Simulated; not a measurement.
Values are calculated unless marked as measured or tabulated.
All-electron atom: Mo+ in [Ar] 3d10 4s2 4p5 4d5 5d1 (not the ground configuration). Level of theory: scalar-relativistic Kohn-Sham, LDA (Slater exchange, Perdew-Wang correlation), spin-unpolarised, spherical densities, point nucleus (a radial shooting solver on a logarithmic mesh with Libxc functionals).

Unscreened Slater integrals over Kohn-Sham orbitals (cm^-1). Empty in this configuration: 5s.

integral,value
"F0(5d,5d)",32028
"F2(5d,5d)",17277
"F4(5d,5d)",11611
"F0(5d,4d)",41537
"F2(5d,4d)",7279.0
"F4(5d,4d)",3026.6
"G0(5d,4d)",2095.7
"G2(5d,4d)",2353.5
"G4(5d,4d)",1826.3
"F0(5d,4p)",42547
"F2(5d,4p)",5544.1
"G1(5d,4p)",3556.9
"G3(5d,4p)",2370.5
"F0(5d,4s)",42826
"G2(5d,4s)",2997.7
"F0(5d,5s)",39307
"G2(5d,5s)",6242.7
"F0(4d,4d)",117170
"F2(4d,4d)",58244
"F4(4d,4d)",37871
"F0(4d,4p)",134540
"F2(4d,4p)",64698
"G1(4d,4p)",80014
"G3(4d,4p)",48611
"F0(4d,4s)",138970
"G2(4d,4s)",56826
"F0(4d,5s)",79304
"G2(4d,5s)",16804
"F0(4p,4p)",162350
"F2(4p,4p)",85134
"F0(4p,4s)",170370
"G1(4p,4s)",115250
"F0(4p,5s)",83416
"G1(4p,5s)",6191.9
"F0(4s,4s)",179870
"F0(4s,5s)",84365
"G0(4s,5s)",3998.2
"F0(5s,5s)",66611

Derived for the open shells (J is the average intra-shell exchange parameter used in DFT+U). 4p: J = F2/5 = 17030 cm^-1. 4d: Racah B = F2/49 - 5 F4/441 = 759.3 cm^-1, C = 35 F4/441 = 3006 cm^-1, C/B = 3.96, F4/F2 = 0.650, J = (F2 + F4)/14 = 6865 cm^-1. 5d: Racah B = F2/49 - 5 F4/441 = 220.9 cm^-1, C = 35 F4/441 = 921.5 cm^-1, C/B = 4.17, F4/F2 = 0.672, J = (F2 + F4)/14 = 2063 cm^-1.

The run behind this took 0.12 s of wall time on one thread (processor not recorded).
